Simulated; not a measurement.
Final energies of CoH3 in kcal/mol relative to the state "triplet", each level at its own relaxed geometry (unnamed code in def2-TZVP; open shells unrestricted; singlets unrestricted at PBE, unrestricted at r2SCAN, unrestricted at B3LYP (VWN5), unrestricted at PBE0). Saddle points were followed down their imaginary modes. A star marks a level that ends at another structure (bonds, symmetry or shape) than PBE0. An optimiser finds the nearest stationary point, so a lower structure may exist.

A dagger marks a broken-symmetry M_S = 0 solution, which mixes the singlet with higher spin states; where it is the zero, the whole column rests on it.

The multiplicity alone is fixed; the levels may sit in different spatial states of the open shells. CCSD(T) was run as well and is left out as doubtful (T1 = 0.071).

The structure taken as zero, at PBE0/def2-TZVP:

```xyz
4

Co     0.4226    -0.0112     0.0013
H      1.9893    -0.0529     0.0062
H     -1.1951     0.4411    -0.0010
H     -1.2168    -0.3769    -0.0065
```
Charge 0, spin multiplicity 3.

| state | ends at PBE0 as | PBE | r2SCAN | B3LYP (VWN5) | PBE0 |
|---|---|---|---|---|---|
| triplet | formed H–H from a trigonal planar start, with a short H···H contact of 0.82 Å (bonds: 3 Co–H, 1 H–H); an H2 unit (H–H 0.82 Å) sits side-on at Co (C2v) | 0.0 | 0.0 | 0.0 | 0.0 |
| quintet | bonds of the start (3 Co–H), nearly trigonal planar (C3v) | 44.9 | 39.7 | 43.4 | (withheld) |
| singlet | formed H–H from a trigonal planar start, with a short H···H contact of 0.81 Å (bonds: 3 Co–H, 1 H–H); an H2 unit (H–H 0.81 Å) sits side-on at Co (C2v) | 12.9† | 22.2* | 14.9† | 16.4† |

Estimate the withheld PBE0 energies.


- quintet, PBE0: 43.2

* singlet, r2SCAN: three Co–H bonds and no H–H bond, pyramidal, angles summing to 271° (C3v).

singlet at PBE0: With <S²> = 1.00, this M_S = 0 solution mixes singlet and triplet and is not a pure singlet.
